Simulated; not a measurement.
Neutral protactinium, 91 electrons, occupied as [Rn] 5f2 6d1 7s2 (the NIST ground configuration).

Method: scalar-relativistic Kohn-Sham, PBE, spin-polarised, spherical densities, point nucleus; open shells are filled with parallel spins first (spin-orbit coupling, left out, can overturn this in heavy ions); computed with a radial shooting solver on a logarithmic mesh with Libxc functionals.

Energy parts (hartree):
total: -27205.9424
kinetic: 31893.5340
electron-nucleus: -68783.3998
Hartree: 10146.6299
exchange-correlation: -462.7065

Orbitals (lengths in bohr, moments of r in powers of bohr; r(max) is where P^2 peaks):
orbital,occ.,eigenvalue (hartree),r(max),<r>
1s up,1,-4154.680,0.008273,0.01386
1s down,1,-4154.680,0.008273,0.01386
2s up,1,-773.5489,0.04907,0.05821
2s down,1,-773.5484,0.04907,0.05821
2p up,3,-644.6021,0.04184,0.05413
2p down,3,-644.6017,0.04184,0.05413
3s up,1,-194.5438,0.1388,0.1502
3s down,1,-194.5382,0.1388,0.1502
3p up,3,-158.6665,0.1414,0.1543
3p down,3,-158.6607,0.1414,0.1543
3d up,5,-127.1236,0.1156,0.1403
3d down,5,-127.1190,0.1156,0.1403
4s up,1,-49.19602,0.3095,0.3258
4s down,1,-49.19205,0.3095,0.3258
4p up,3,-37.47742,0.3304,0.3506
4p down,3,-37.47411,0.3304,0.3506
4d up,5,-25.53783,0.3337,0.3642
4d down,5,-25.53424,0.3337,0.3642
4f up,7,-12.81807,0.2908,0.3623
4f down,7,-12.81245,0.2908,0.3622
5s up,1,-10.83235,0.6462,0.6821
5s down,1,-10.81260,0.6459,0.6816
5p up,3,-7.24424,0.7182,0.7685
5p down,3,-7.21744,0.7177,0.7675
5d up,5,-3.43340,0.8156,0.9075
5d down,5,-3.39817,0.8145,0.9058
5f up,2,-0.10263,1.114,1.605
5f down,0,-0.05918,1.110,1.639
6s up,1,-1.69600,1.383,1.509
6s down,1,-1.64942,1.383,1.510
6p up,3,-0.83994,1.653,1.862
6p down,3,-0.79576,1.654,1.868
6d up,1,-0.09859,2.451,3.262
6d down,0,-0.06898,2.502,3.483
7s up,1,-0.16117,3.523,4.081
7s down,1,-0.13991,3.608,4.225
7p up,0,-0.04660,4.952,6.026
7p down,0,-0.03645,5.185,6.416

The highest occupied level is 6d up at -2.683 eV. Summed over all electrons, <r^2> = 106.5 bohr^2, which gives a Langevin (diamagnetic) susceptibility term of -84.4 x 10^-6 cm^3/mol. The density falls to 0.001 e/bohr^3 at r = 5.41 bohr.

The run behind this took 0.35 s of wall time on one thread (processor not recorded).
